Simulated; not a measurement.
`N=[C](F)[Zn][F]` + HCl → `[F][Zn][Cl]` + `N=CF` at 298.15 K and 1 bar (ligand exchange at a Zn–C bond).

Program: an electronic-structure code. Geometries: PBE0-D4/def2-TZVP. ΔE: electronic, gas phase. CBS: MP2 limit from def2 TZ/QZ plus the TZ coupled-cluster correction, frozen cores. This one scheme is used for every species. Scalar relativity is left out up to krypton. One conformer a species, not always the lowest.

```csv
species,CCSD(T)/CBS energy (Eh),H − E (kJ/mol),S (J/(mol·K))
`N=[C](F)[Zn][F]`,-2071.32641,83.5,329.0
HCl,-460.38127,26.6,186.8
`[F][Zn][Cl]`,-2338.03728,21.5,270.7
`N=CF`,-193.72220,98.3,248.2
```

H − E and S are ideal-gas, rigid-rotor, harmonic terms from PBE0-D4/def2-TZVP, for one conformer and one mirror image of each species. 1 Eh = 2625.50 kJ/mol, R = 8.31446 J/(mol·K).

By hand: ΔE, ΔH, ΔS and ΔG.

ΔE = (-2338.03728) + (-193.72220) − (-2071.32641) − (-460.38127) = -0.05180 Eh = -136.0 kJ/mol. Δ(H − E) = 21.5 + 98.3 − 83.5 − 26.6 = 9.7, so ΔH = -126.3 kJ/mol. ΔS = 270.7 + 248.2 − 329.0 − 186.8 = 3.1 J/(mol·K). ΔG = -126.3 − 298.15 × (3.1)/1000 = -127.2 kJ/mol.

By hand: the equilibrium constant, and the temperature at which ΔG would vanish if ΔH and ΔS stayed fixed.

log₁₀ K = −ΔG/(RT ln 10) = 22.3. ΔH and −TΔS have one sign here, so there is no such temperature. One of them is within its doubt of zero, so this could turn.

The number of gas molecules stays the same, so ΔS is small and ΔH decides. A doubt of 5 kJ/mol in ΔE shifts log₁₀ K by 0.9 here. Other conformers and mirror images would add mixing entropy, several J/(mol·K) or more a flexible species. These are equilibria of isolated gas molecules and say nothing of rates. Largest T1 diagnostic: 0.017 (customary marks: 0.02 for closed shells, 0.045 for open ones).

Wall-clock times of runs on species here (2 to 6 atoms): PBE0-D4/def2-TZVP relaxation (4 runs), 0.65 to 24 s each; PBE0-D4/def2-TZVP vibrational analysis (4 runs), 1.5 to 79 s each. They ran on 2 to 4 threads of Arm Neoverse V1 or Arm Neoverse V2 (where recorded). Some hosts were shared, and the program was a development build.
